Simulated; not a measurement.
Ts11+, configuration [Rn] 5f(5/2: 6, 7/2: 7) 6d(3/2: 4, 5/2: 3) (not the ground configuration). Calculated with a radial shooting solver on a logarithmic mesh with Libxc functionals: Dirac Kohn-Sham, BLYP, spin-unpolarised, spherical densities, finite nucleus; Fermi nuclear charge, rms radius 6.13 fm (estimated from 0.836 A^(1/3) + 0.57 fm).

Normalised radial functions P(r) = r R(r) (large component), r in bohr:

r,5f5/2,5f7/2,6p3/2
0.0007654,0.0000,0.0000,0.0027
0.001179,0.0000,0.0000,0.0058
0.001816,0.0000,0.0000,0.0122
0.002797,0.0000,0.0000,0.0250
0.004343,0.0001,0.0000,0.0503
0.00669,0.0003,0.0002,0.0947
0.01031,0.0011,0.0008,0.1635
0.01587,0.0048,0.0036,0.2433
0.02445,0.0189,0.0154,0.2730
0.03766,0.0683,0.0590,0.1368
0.05801,0.2110,0.1908,-0.1941
0.08936,0.5095,0.4786,-0.3565
0.1376,0.8308,0.8100,0.1277
0.212,0.6124,0.6393,0.4766
0.3266,-0.4948,-0.4286,-0.3811
0.5071,-1.4245,-1.3959,-0.4608
0.781,-1.0572,-1.0834,0.9335
1.203,-0.3146,-0.3382,1.0323
1.853,-0.0311,-0.0356,0.2574
2.854,-0.0006,-0.0008,0.0128

5f5/2: eigenvalue -310.91 eV, 1 radial node at r = 0.277 bohr, <r> = 0.610 bohr, 90 % of the charge inside 0.905 bohr. 5f7/2: eigenvalue -301.45 eV, 1 radial node at r = 0.283 bohr, <r> = 0.623 bohr, 90 % of the charge inside 0.924 bohr. 6p3/2: eigenvalue -245.80 eV, 4 radial nodes at r = 0.0459, 0.127, 0.280, 0.589 bohr, <r> = 1.03 bohr, 90 % of the charge inside 1.44 bohr.

Timing: the run behind this took 0.25 s of wall time on one thread (processor not recorded).
